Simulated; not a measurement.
Reaction (ligand exchange at the Si–C bond): `N[SiH](F)CO` + `N[SiH](O)S` → `N[Si@H](F)S[Si@@H](N)O` + CH₃OH

Calculated with an electronic-structure code (gas phase, PBE0-D4/def2-TZVP geometries, no zero-point term in ΔE). CBS: MP2 limit from def2 TZ/QZ plus the TZ coupled-cluster correction, frozen cores. This one scheme is used for every species. Functionals use def2-TZVPP. B3LYP here is the variant with VWN-RPA as its local correlation; programs differ in this. One conformer a species, not always the lowest.

```tsv
species	B3LYP energy (Eh)
`N[SiH](F)CO`	-561.28042
`N[SiH](O)S`	-820.91159
`N[Si@H](F)S[Si@@H](N)O`	-1266.44498
CH₃OH	-115.77851
```

(1) Work out ΔE.

Largest T1 diagnostic among the species: 0.012.

## Answers

(1) ΔE = (-1266.44498) + (-115.77851) − (-561.28042) − (-820.91159) = -0.03148 Eh = -82.7 kJ/mol. CCSD(T)/CBS gives -91.6 kJ/mol.

In def2-TZVPP, CCSD(T) changes the Hartree–Fock value by −13.3 kJ/mol (the triples alone add −4.5 kJ/mol) and MP2 changes it by −20.1 kJ/mol. The D4 term adds −11.0 kJ/mol with B3LYP and −6.3 kJ/mol with PBE0; it sums over pairs of atoms, weighted by their polarisabilities, and B3LYP, whose exchange is more repulsive, gets the larger term.

Wall-clock times of runs on species here: PBE0-D4/def2-TZVP vibrational analysis (3 runs), 29 s to 2.4 min each. They ran on 2 to 4 threads of AMD EPYC 9R45 or Arm Neoverse V1 (where recorded). Some shared hosts; development build.
